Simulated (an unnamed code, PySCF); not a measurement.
Noncovalent pair: GeH4 (SMILES [GeH4]) (first 5 atoms) with CH6Si (SMILES C[SiH3]); geometry from B3LYP-D3(BJ)/def2-TZVP.
(charge 0, multiplicity 1):
```xyz
13

Ge     0.187    -0.150     0.205
H      0.703    -1.195     1.205
H      0.869    -0.358    -1.155
H      0.497     1.258     0.732
H     -1.333    -0.312     0.045
C     -1.280     0.331     3.910
Si     0.471    -0.069     4.452
H     -1.443     1.410     3.885
H     -2.006    -0.104     4.600
H     -1.488    -0.065     2.914
H      1.461     0.586     3.565
H      0.708    -1.533     4.416
H      0.701     0.407     5.838
```

Monomers are frozen at their geometry in the pair; levels with a basis set take the counterpoise correction.

Cores are frozen in the correlated methods. Filled d and f shells under p-block atoms count as core. CBS(a, b) extrapolates the correlation energy as X⁻³ and adds the Hartree–Fock energy of set b.

The values were computed with the unnamed code; PySCF for the dispersion terms.

PBE/def2-TZVPPD gives 0.1 kJ/mol for the interaction energy.

Task: How do the other levels lie against it? Give each less PBE: PBE-D3(BJ)/def2-TZVPPD, r2SCAN/def2-TZVPPD, B3LYP/def2-TZVPPD, wB97M-V/def2-TZVPPD, B2PLYP/def2-TZVPPD, MP2/CBS(def2-SVPD, def2-TZVPPD), MP2/CBS(def2-SVPD, def2-TZVPPD) + ΔCCSD(T)/def2-SVPD.

Result: PBE-D3(BJ)/def2-TZVPPD -6.1; r2SCAN/def2-TZVPPD -1.7; B3LYP/def2-TZVPPD 4.2; wB97M-V/def2-TZVPPD -4.9; B2PLYP/def2-TZVPPD 1.0; MP2/CBS(def2-SVPD, def2-TZVPPD) -3.7; MP2/CBS(def2-SVPD, def2-TZVPPD) + ΔCCSD(T)/def2-SVPD -4.0 kJ/mol. 2 of 7 lie above PBE; the widest gap is to PBE-D3(BJ)/def2-TZVPPD.
